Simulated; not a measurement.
One change: `C=CB(Cl)CO` becomes `C=CB(C)Cl`.

PBE0-D4/def2-TZVP geometries, multiplicity 1. Each molecule was computed in one conformer, which needn't be the lowest.

```csv
property,`C=CB(Cl)CO`
size of the dipole moment (ωB97M-V/def2-TZVPP) / D,1.80
HOMO energy (PBE/def2-TZVPP) / eV,-6.07
HOMO energy (ωB97M-V/def2-TZVPP) / eV,-10.07
HOMO–LUMO gap (B3LYP/def2-TZVPP) / eV,5.20
HOMO energy (B3LYP/def2-TZVPP) / eV,-7.44
HOMO–LUMO gap (ωB97M-V/def2-TZVPP) / eV,10.07
```

What does the change do to each property? (Best estimate.)

The calculation gave: 
| property | `C=CB(C)Cl` | shift |
| --- | --- | --- |
| size of the dipole moment (ωB97M-V/def2-TZVPP) / D | 1.49 | -0.31 |
| HOMO energy (PBE/def2-TZVPP) / eV | -6.99 | -0.92 |
| HOMO energy (ωB97M-V/def2-TZVPP) / eV | -10.45 | -0.38 |
| HOMO–LUMO gap (B3LYP/def2-TZVPP) / eV | 5.97 | 0.77 |
| HOMO energy (B3LYP/def2-TZVPP) / eV | -7.99 | -0.55 |
| HOMO–LUMO gap (ωB97M-V/def2-TZVPP) / eV | 10.70 | 0.63 |

With PBE0 the HOMO falls by 0.55 eV and the LUMO rises by 0.23 eV, so the gap widens by about 0.78 eV. PBE moves the HOMO by -0.92 eV and ωB97M-V by -0.38 eV. Dipoles are sizes alone; their direction can turn.

B3LYP here is the variant with VWN-RPA as its local correlation; programs differ in this.

Positive LUMOs are unbound, so they and the gaps depend on the basis.

Wall-clock times of runs on species here (11 to 12 atoms): PBE0-D4/def2-TZVPP single point (2 runs), 2.3 to 3.8 s each; B97M-V/def2-TZVPP single point, 8 s; PBE0-D4/def2-TZVP relaxation (2 runs), 47 to 82 s each; PBE0-D4/def2-TZVP vibrational analysis, 2 min. They ran on 4 threads of Arm Neoverse V1 or Arm Neoverse V2. The hosts were shared, so the times are rough. The program was a development build.
